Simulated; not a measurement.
Starting geometry of a relaxation: WF2Cl4, start shape: trigonal prismatic.

```xyz
7

W     -0.0468     0.0000    -0.0814
Cl     1.8758     0.0000     1.5899
Cl    -1.0081     1.6651     1.5899
Cl    -1.0081    -1.6651     1.5899
Cl     1.8758     0.0000    -1.7527
F     -0.8443     1.3812    -1.4678
F     -0.8443    -1.3812    -1.4678
```
Charge 0, spin multiplicity 1.

Q: Where does a relaxation with PBE0/def2-TZVP with def2 ECPs, restricted as run take it?

A: After 7 energy evaluations the energy has fallen by 360.5 kJ/mol and the intended bonds are there, in a shape that is trigonal prismatic. The end point (Cs): first-order saddle, 72i cm⁻¹. The lowest imaginary mode moves mainly F7, F6, Cl5, Cl4, Cl3. The symmetry of the start probably held the run here.
Displaced along the imaginary mode, the structure relaxes by a further 64.4 kJ/mol and now the bonds are those of the previous point, in a shape that is octahedral, trans Cl/Cl, Cl/F, Cl/F (now against before: sorted bond angles differing by up to 44°). The end point (C2v): minimum.

Final distances W1–Cl2 2.270 Å, W1–Cl3 2.270 Å, W1–Cl4 2.281 Å, W1–Cl5 2.281 Å, W1–F6 1.852 Å, W1–F7 1.852 Å; angles at W1 87, 88, 88, 88, 88, 90, 90, 92, 92, 92, 92, 93, 175, 177, 177°.

Another start of this set ends 5.45 kJ/mol lower at this level (octahedral, trans Cl/Cl, Cl/Cl, F/F; that end against this one: bond angles, sorted within each kind of ligand pair, differing by up to 93°; D4h). Spin–orbit coupling is left out, which matters for heavy atoms. Bonds are judged by distance (1.2 times the sum of covalent radii, 1.32 for bridging hydrogen, 1.5 where pieces are held stiffly; atoms across a flat four-ring of two O, N, S or halogen bridges, and doubly bridged s-block atoms, are not joined).
